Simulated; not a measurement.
Reactions of F₂GeH₄Si (`F[SiH](F)[GeH3]`).

Program: an electronic-structure code. Geometries: PBE0-D4/def2-TZVP. ΔE: electronic, gas phase. CCSD(T)/CBS is the MP2 limit (def2-TZVPP, def2-QZVPP) plus CCSD(T) − MP2 in def2-TZVPP, frozen cores. This one scheme is used for every species, atoms too. Functionals use def2-TZVPP. No spin–orbit coupling; open shells (•) take unrestricted orbitals. Spin–orbit coupling would lower the free atoms: a little for F, Si; clearly for Ge. For Ge outer-core shells are correlated without core-valence functions, so the limit isn't a true one: a few kJ/mol of doubt a bond, and 10 to 20 or more in all where bonds break to atoms. Scalar relativity is left out up to krypton. One conformer a species, not always the lowest.

| reaction | CCSD(T)/CBS(def2) (kJ/mol) |
| --- | --- |
| `F[SiH](F)[GeH3]` + `N=C=S` → `S=C=[N][GeH3]` + `F[SiH2]F` | -47 |
| `F[SiH](F)[GeH3]` + `O[SiH](O)O` → `O[SiH](O)O[SiH](F)F` + GeH₄ | -139 |
| `F[SiH](F)[GeH3]` + `[AlH3]` → `F[SiH](F)[AlH2]` + GeH₄ | 18 |
| `F[SiH](F)[GeH3]` + `OB(O)O` → `OB(O)[O][GeH3]` + `F[SiH2]F` | -24 |
| `F[SiH](F)[GeH3]` + `[AlH3]` → `F[SiH]([AlH2])[GeH3]` + H–F | 144 |
| `F[SiH](F)[GeH3]` → `[F][GeH3]` + `F[SiH]` | ? |
| `F[SiH](F)[GeH3]` → `F[SiH2]F` + `[GeH2]` | ? |
| `F[SiH](F)[GeH3]` → `[GeH3]`• + `F[SiH]F`• | 336 |
| `F[SiH](F)[GeH3]` + `[NH2][GeH2][F]` → `[F][GeH2][NH][GeH3]` + `F[SiH2]F` | ? |
| `F[SiH](F)[GeH3]` → 2 F• + Ge• + 4 H• + Si• | 2646 |

Question: Fill in the missing values. (An estimate is asked.)

Answer: The calculation gave: `F[SiH](F)[GeH3]` → `[F][GeH3]` + `F[SiH]`: +309.3 kJ/mol; `F[SiH](F)[GeH3]` → `F[SiH2]F` + `[GeH2]`: +173.2 kJ/mol; `F[SiH](F)[GeH3]` + `[NH2][GeH2][F]` → `[F][GeH2][NH][GeH3]` + `F[SiH2]F`: -5.2 kJ/mol.

Largest T1 diagnostic: 0.019, for `N=C=S`.

Wall-clock times of runs on species here (2 to 11 atoms): PBE0-D4/def2-TZVPP single point (20 runs), 0.15 to 7.5 s each on 2 to 4 threads, plus one NVIDIA H100 GPU for one of the runs; PBE0-D4/def2-TZVP vibrational analysis (19 runs), 1.2 s to 3.3 min each on 2 to 4 threads, plus one NVIDIA H100 GPU for 2 of the runs. They ran on various AMD EPYC, Arm Neoverse and Intel Xeon processors (where recorded). Some hosts and some GPUs were shared, so the times are rough. The program was a development build.
